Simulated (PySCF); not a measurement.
NMR parameters of trans-Si(py)2Cl4

trans-Si(py)2Cl4, C10H10Cl4N2Si, point group D2d.

Geometry:
```csv
atom,x (Å),y (Å),z (Å)
Si1,-0.005,-0.002,0.001
N2,-0.012,-0.003,2.006
C3,0.843,0.776,2.681
C4,0.867,0.801,4.067
C5,-0.023,-0.005,4.772
C6,-0.907,-0.809,4.059
C7,-0.873,-0.782,2.673
H8,1.514,1.383,2.072
H9,1.580,1.450,4.579
H10,-0.027,-0.005,5.864
H11,-1.624,-1.459,4.564
H12,-1.539,-1.389,2.059
N13,0.002,-0.001,-2.005
C14,-0.770,0.863,-2.677
C15,-0.792,0.893,-4.064
C16,0.011,0.002,-4.770
C17,0.808,-0.891,-4.060
C18,0.778,-0.863,-2.674
H19,-1.376,1.534,-2.067
H20,-1.435,1.611,-4.573
H21,0.014,0.003,-5.863
H22,1.455,-1.609,-4.567
H23,1.379,-1.536,-2.061
Cl24,2.179,-0.102,0.006
Cl25,-2.188,0.098,-0.009
Cl26,0.095,2.183,0.005
Cl27,-0.105,-2.187,0.001
```

GIAO calculations in PySCF 2.14.0 with density-fitted response routines on the PBE0-D3(BJ)/def2-SVP structure: isolated species, non-relativistic, equivalent atoms averaged; basis pcSseg-1.

Q: Give the isotropic shieldings (ppm) with PBE0, wB97X-D.

A: 
```csv
atoms,environment,PBE0,wB97X-D
Cl24/Cl25/Cl26/Cl27,chlorine bonded to Si,676,692
Si1,"silicon bonded to 4 Cl, 2 N",494.2,498.1
N2/N13,"nitrogen bonded to 2 C, Si",-41.6,-41.4
C3/C7/C14/C18,"carbon bonded to C, N, H",27.6,25.8
C5/C16,"carbon bonded to 2 C, H",38.0,35.8
C4/C6/C15/C17,"carbon bonded to 2 C, H",57.7,57.2
H8/H12/H19/H23,"hydrogen on a carbon bonded to C, N",21.24,21.32
H10/H21,hydrogen on a carbon bonded to 2 C,23.37,23.40
H9/H11/H20/H22,hydrogen on a carbon bonded to 2 C,23.83,23.92
HOMO–LUMO gap (eV),–,5.00,8.61
```

Q: And the chemical shifts, against references computed in the same way?

A: 
| atoms | nucleus, reference | PBE0 | wB97X-D |
| --- | --- | --- | --- |
| Cl24/Cl25/Cl26/Cl27 | 35Cl, HCl | 267 | 248 |
| Si1 | 29Si, TMS | -142.2 | -145.2 |
| N2/N13 | 15N, NH3 | 307.3 | 305.4 |
| C3/C7/C14/C18 | 13C, TMS | 156.8 | 158.7 |
| C5/C16 | 13C, TMS | 146.5 | 148.8 |
| C4/C6/C15/C17 | 13C, TMS | 126.7 | 127.4 |
| H8/H12/H19/H23 | 1H, TMS | 10.03 | 10.06 |
| H10/H21 | 1H, TMS | 7.90 | 7.98 |
| H9/H11/H20/H22 | 1H, TMS | 7.44 | 7.46 |

Q: Which part of the shielding of Cl24/Cl25/Cl26/Cl27 depends on the functional?

A: Diamagnetic: PBE0 1152, wB97X-D 1152 ppm; paramagnetic: PBE0 -475, wB97X-D -461 ppm. The diamagnetic part, set mainly by inner electrons, hardly moves; the paramagnetic part goes with low-lying magnetically allowed excitations and carries the spread.

Experimental scales use liquid or dissolved standards, which lie at an offset from isolated NH3 (liquid NH3: subtract about 20 ppm). Unscaled 15N shifts of sp2 nitrogen often come out too high even then, by a few to some tens of ppm.

Wall times with 27 atoms in the input: PBE0/pcSseg-1 NMR shielding, 2.1 min; wB97X-D/pcSseg-1 NMR shielding, 2.6 min. They ran on 2 threads of Intel Xeon 6975P-C. This isn't a like-for-like benchmark. The hosts were shared with other jobs.
